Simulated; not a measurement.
The cluster Si3C5. Charge 0, multiplicity 1. Geometry PBE-D4/def2-SVP.

| atom | x (Å) | y (Å) | z (Å) |
| --- | --- | --- | --- |
| Si1 | -1.359 | -1.574 | 1.848 |
| Si2 | 1.697 | -0.849 | -2.069 |
| Si3 | -0.844 | 2.033 | 0.893 |
| C4 | 0.584 | -0.830 | -0.666 |
| C5 | 0.246 | 1.517 | -0.439 |
| C6 | -0.284 | -0.954 | 0.439 |
| C7 | -0.889 | 0.084 | 1.114 |
| C8 | 0.849 | 0.573 | -1.120 |

LC-ωPBE has ω = 0.4 bohr⁻¹. Another isomer (singlet) lies 0.39 eV lower at PBE0-D4/def2-TZVP; other spin states weren't run for this one.

(1) Estimate the orbital energies around the gap (eV) with LDA (SPW92)/def2-TZVP, PBE-D4/def2-TZVP, r2SCAN-D4/def2-TZVP, PBE0-D4/def2-TZVP, LC-ωPBE/def2-TZVP.

Results:

(1) 
| orbital | LDA (SPW92)/def2-TZVP | PBE-D4/def2-TZVP | r2SCAN-D4/def2-TZVP | PBE0-D4/def2-TZVP | LC-ωPBE/def2-TZVP |
| --- | --- | --- | --- | --- | --- |
| HOMO−9 | -9.95 | -9.82 | -10.23 | -11.31 | -14.28 |
| HOMO−8 | -9.86 | -9.65 | -10.02 | -10.98 | -14.06 |
| HOMO−7 | -9.73 | -9.59 | -9.97 | -10.97 | -13.85 |
| HOMO−6 | -8.41 | -8.30 | -8.68 | -9.63 | -12.41 |
| HOMO−5 | -7.91 | -7.72 | -7.96 | -8.70 | -11.25 |
| HOMO−4 | -7.59 | -7.47 | -7.71 | -8.57 | -11.19 |
| HOMO−3 | -6.88 | -6.74 | -7.00 | -7.81 | -10.29 |
| HOMO−2 | -6.36 | -6.18 | -6.38 | -7.10 | -9.59 |
| HOMO−1 | -6.23 | -6.10 | -6.31 | -7.02 | -9.29 |
| HOMO | -5.69 | -5.57 | -5.75 | -6.60 | -9.06 |
| LUMO | -3.59 | -3.42 | -3.36 | -2.67 | -0.72 |
| LUMO+1 | -3.54 | -3.36 | -3.28 | -2.55 | -0.47 |
| LUMO+2 | -3.41 | -3.22 | -3.15 | -2.46 | -0.45 |
| LUMO+3 | -2.25 | -2.07 | -1.91 | -1.17 | 0.98 |
| LUMO+4 | -1.26 | -1.13 | -0.89 | -0.30 | 1.82 |
| LUMO+5 | -1.24 | -1.07 | -0.86 | -0.12 | 2.07 |

Cost: 5 timed runs behind this (inputs of 8 atoms) took 2 to 7.5 s of wall time each (median 4.6 s), on 4 threads of Arm Neoverse V1. For example: PBE-D4/def2-TZVP single point, 4.2 s; LC-wPBE/def2-TZVP single point, 4.6 s; r2SCAN-D4/def2-TZVP single point, 7 s; PBE0-D4/def2-TZVP single point, 7.5 s. Launch command: `dft run in.yaml --threads 4 --pin off --events-out ev --progress --plain --max-ram 8704MiB`. This isn't a like-for-like benchmark. The hosts were shared with other jobs. The program was a development build.
